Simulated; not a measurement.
Results of a calculation; reference values are marked as such.
Lr4+, configuration [Xe] 4f14 5d10 5f13 6s1.5 6p6 7p0.5 (fractional occupations, a model configuration).

Code: a radial shooting solver on a logarithmic mesh with Libxc functionals. Model: Dirac Kohn-Sham, PBE, spin-unpolarised, spherical densities, point nucleus; open shells fill j = l - 1/2 first.

Energy parts (hartree):
part                        energy
total                  -37780.7782
kinetic                 50248.4111
electron-nucleus      -101092.8332
Hartree                 13657.3950
exchange-correlation     -593.7511

Orbitals (lengths in bohr, moments of r in powers of bohr; r(max) is where P^2 peaks; r(90%) holds 90 % of the orbital's charge):
orbital  occ.  eigenvalue (hartree)       <r^4>    r(max)  r(90%)      <r^2>  small-component weight
1s1/2       2             -5655.598   1.034e-07  0.006450  0.0214  0.0001856                1.68e-01
2s1/2       2             -1106.209  0.00001317   0.04032  0.0750   0.002683                4.06e-02
2p1/2       2             -1069.480   7.258e-06   0.02769  0.0643   0.001798                4.07e-02
2p3/2       4             -817.8832  0.00001721   0.03820  0.0801   0.002953                3.25e-02
3s1/2       2             -290.1070   0.0004695    0.1148   0.183    0.01752                1.41e-02
3p1/2       2             -273.6171   0.0003904    0.1056   0.175    0.01556                1.41e-02
3p3/2       4             -213.9384   0.0007290    0.1261   0.204    0.02157                1.16e-02
3d3/2       4             -189.4480   0.0004476   0.09608   0.181    0.01595                1.15e-02
3d5/2       6             -178.2975   0.0005295    0.1013   0.189    0.01750                1.10e-02
4s1/2       2             -79.84885    0.009047    0.2545   0.380    0.07952                5.34e-03
4p1/2       2             -72.22118    0.008975    0.2497   0.380    0.07830                5.23e-03
4p3/2       4             -55.80492     0.01552    0.2882   0.435     0.1035                4.30e-03
4d3/2       4             -44.21049     0.01527    0.2746   0.435     0.1000                4.08e-03
4d5/2       6             -41.35924     0.01758    0.2850   0.451     0.1075                3.87e-03
4f5/2       6             -26.08320     0.01575    0.2364   0.440    0.09571                3.53e-03
4f7/2       8             -25.27733     0.01682    0.2409   0.447    0.09912                3.44e-03
5s1/2       2             -20.03911      0.1430    0.5147   0.754     0.3202                1.90e-03
5p1/2       2             -16.85165      0.1635    0.5242   0.781     0.3396                1.79e-03
5p3/2       4             -12.48775      0.2864    0.5997   0.898     0.4491                1.42e-03
5d3/2       4              -7.93220      0.4239    0.6305   0.993     0.5332                1.20e-03
5d5/2       6              -7.29325      0.4969    0.6536    1.03     0.5766                1.12e-03
5f5/2       6              -2.20327       1.999    0.7510    1.45      1.036                6.72e-04
5f7/2       7              -2.09938       2.249    0.7665    1.50      1.095                6.41e-04
6s1/2     1.5              -4.27948       3.119     1.065    1.63      1.482                4.85e-04
6p1/2       2              -3.28182       4.621     1.143    1.80      1.783                4.02e-04
6p3/2       4              -2.52851       9.068     1.344    2.14      2.497                2.86e-04
7p1/2     0.5              -1.10824       126.3     2.723    4.13      9.529                8.43e-05
7p3/2       0              -0.96589       206.6     3.139    4.66      12.26                6.91e-05

The highest occupied level is 7p1/2 at -30.157 eV. The density falls to 0.001 e/bohr^3 at r = 3.61 bohr. Summed over all electrons, <r^2> = 46.62 bohr^2, which gives a Langevin (diamagnetic) susceptibility term of -36.9 x 10^-6 cm^3/mol.

Cost: the calculation behind this took 0.31 s (wall time) on one thread (processor not recorded).
